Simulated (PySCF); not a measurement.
Species: C₇H₁₃P.
Geometry (PBE0-D3(BJ)/def2-SVP, Å), atoms numbered from 1 in this order:
```xyz
21
C7H13P angstrom
C      4.539   -0.432   -0.348
C      3.267   -0.379    0.350
C      2.198   -0.341    0.932
P      0.663   -0.107    1.782
C     -0.563   -0.857    0.581
C     -1.167    0.139   -0.415
C     -0.108    0.778   -1.307
C     -2.020    1.195    0.280
H      4.895   -1.468   -0.461
H      5.313    0.136    0.193
H      4.449    0.006   -1.354
H      0.765   -1.248    2.635
H     -1.364   -1.276    1.214
H     -0.090   -1.701    0.054
H     -1.836   -0.455   -1.066
H     -0.574    1.409   -2.079
H      0.573    1.418   -0.721
H      0.510    0.018   -1.810
H     -2.827    0.735    0.871
H     -2.484    1.872   -0.454
H     -1.411    1.808    0.964
```

Linear response at wB97X-D/def2-SVPD (PySCF, frozen core in the response, non-relativistic).

Static isotropic polarisability: 112.41 au (16.66 Å³), principal values 88.5, 103.1, 145.6 au.

What is the polarisability at 1064 nm and at the sodium D line?

113.52 au at 1064 nm (+1.0 %), 116.17 au at 589.3 nm (+3.3 %). The rise at 589.3 nm is 3.39 times that at 1064 nm; a pure ω² law gives 3.26. The lowest singlet lies at 235 nm, shorter than both wavelengths.

What is the isotropic C6 coefficient between two such molecules, C6 = (3/π)∫α(iω)² dω?

4821 au (Eh·bohr⁶) by a ten-point quadrature over imaginary frequencies, which is 2880 eV·Å⁶ or 278 J·nm⁶/mol.

Which effective excitation energy ω̄ makes London's formula C6 = (3/4)α²ω̄ exact here?

ω̄ = 4·C6/(3α²) = 0.509 Eh = 13.8 eV. A one-pole form α(ω) = α/(1 − ω²/ω̄²) fitted to the 1064 nm value gives 11.8 eV. London's choice of the ionisation energy (8.37 eV, ΔSCF at the same level) gives C6 = 2920 au, 40 % too low.

The lowest 10 singlets have (eV, f): 5.27, 0.020; 5.96, 0.032; 6.44, 0.014; 6.47, 0.008; 6.86, 0.221; 6.98, 0.036; 7.32, 0.041; 7.34, 0.034; 7.55, 0.138; 7.71, 0.331. What share of the static polarisability do they carry in the sum over states α = Σ f/ω²?

12.55 au, 11.2 % of α; the largest term, 4.12 au, is that of the state at 7.71 eV. Their oscillator strengths add up to 0.87. Higher states carry the rest.

What n − 1 at the D line would an ideal gas of it have at 273.15 K and 1 atm (2.6868 × 10¹⁹ cm⁻³), by n − 1 = 2π·N·α′?

29.06 × 10⁻⁴, a formal value whether or not that pressure can be reached.

How many electrons N does the Slater–Kirkwood formula C6 = (3/4)·√N·α^(3/2) need to give this C6?

N = (4·C6/3)²/α³ = 29.1; the species has 70 electrons in all.

What molar refraction at the D line follows from R = (4π/3)·N_A·α′, with α′ the polarisability volume?

α′ = 17.22 Å³ gives R = 43.43 cm³/mol, for isolated, non-vibrating species.

What three-body coefficient follows from the one-pole estimate C9 = (3/4)·α·C6?

406000 au. This is an estimate from the two numbers above, not a computed integral.

One conformer stands for the species.

The pairwise dispersion term of wB97X-D wasn't added to the energies; at a given geometry it leaves orbitals and properties as they are.

Timing: the TDDFT wB97X-D/def2-SVPD run behind this (21 atoms in its input) took 4.5 min of wall time on one thread of Arm Neoverse V1, with a peak memory of 1.3 GiB. The host was shared with other jobs, which can slow a run.
